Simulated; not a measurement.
Results of a calculation; reference values are marked as such.
All-electron atom: U87+ in [He] 2s2 2p1. Code: a radial shooting solver on a logarithmic mesh with Libxc functionals. Model: scalar-relativistic Kohn-Sham, BLYP, spin-polarised, spherical densities, finite nucleus; open shells are filled with parallel spins first (spin-orbit coupling, left out, can overturn this in heavy ions); Fermi nuclear charge, rms radius 5.8571 fm.

Radial electron density D(r) = 4 pi r^2 rho(r):

```
   r/bohr * D(r) (the largest magnitude, 124, reaches the edge; | marks zero)
 0.001267 |            *
 0.001523 |               *
 0.001831 |                   *
   0.0022 |                        *
 0.002666 |                             *
 0.003205 |                                  *
 0.003852 |                                        *
  0.00463 |                                              *
 0.005566 |                                                  *
 0.006744 |                                                     *
 0.008106 |                                                      *
 0.009744 |                                                    *
  0.01171 |                                               *
  0.01419 |                                       *
  0.01706 |                                *
   0.0205 |                         *
  0.02465 |                      *
  0.02986 |                     *
   0.0359 |                        *
  0.04315 |                         *
  0.05186 |                       *
  0.06284 |                  *
  0.07554 |           *
   0.0908 |     *
   0.1091 | *
   0.1322 *
    0.159 *
   0.1911 *
```

D(r) has 2 maxima, at r = 0.00773, 0.0435 bohr, and minima at 0.0271 bohr, inside which lie 2.15 electrons.

Run time: the calculation behind this took 0.07 s of wall time on one thread (processor not recorded).
